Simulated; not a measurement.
CH7OSbSi (`C[SiH](O)[SbH2]`). Charge 0, multiplicity 1. Correlated methods include outer-core shells of Sb, which these sets cover unevenly. Sb takes the def2 core potential.

| atom | x (Å) | y (Å) | z (Å) |
| --- | --- | --- | --- |
| C1 | 1.1704 | 0.5025 | 0.5490 |
| Si2 | -0.6264 | 0.0318 | 0.3683 |
| O3 | -1.0006 | -1.3232 | 1.2442 |
| Sb4 | -1.3118 | -0.5663 | -2.0361 |
| H5 | 1.3883 | 1.3891 | -0.0520 |
| H6 | 1.4134 | 0.7329 | 1.5909 |
| H7 | 1.8212 | -0.3070 | 0.2119 |
| H8 | -1.4637 | 1.1850 | 0.8191 |
| H9 | -0.8824 | -1.2840 | 2.1947 |
| H10 | 0.2045 | -1.3055 | -2.3175 |
| H11 | -0.7129 | 0.9447 | -2.5725 |

**Question.** Give the diagnostics of a CCSD(T)/def2-TZVPP run (frozen core). (Best estimate.)

**Answer.** Computed: T1 = 0.0126, largest single amplitude 0.019, largest double 0.036, (T) share of the correlation energy 3.3 %, 9 CCSD cycles. The RHF solution is stable towards an unrestricted one. T1 lies under the customary mark of 0.02 for closed shells.
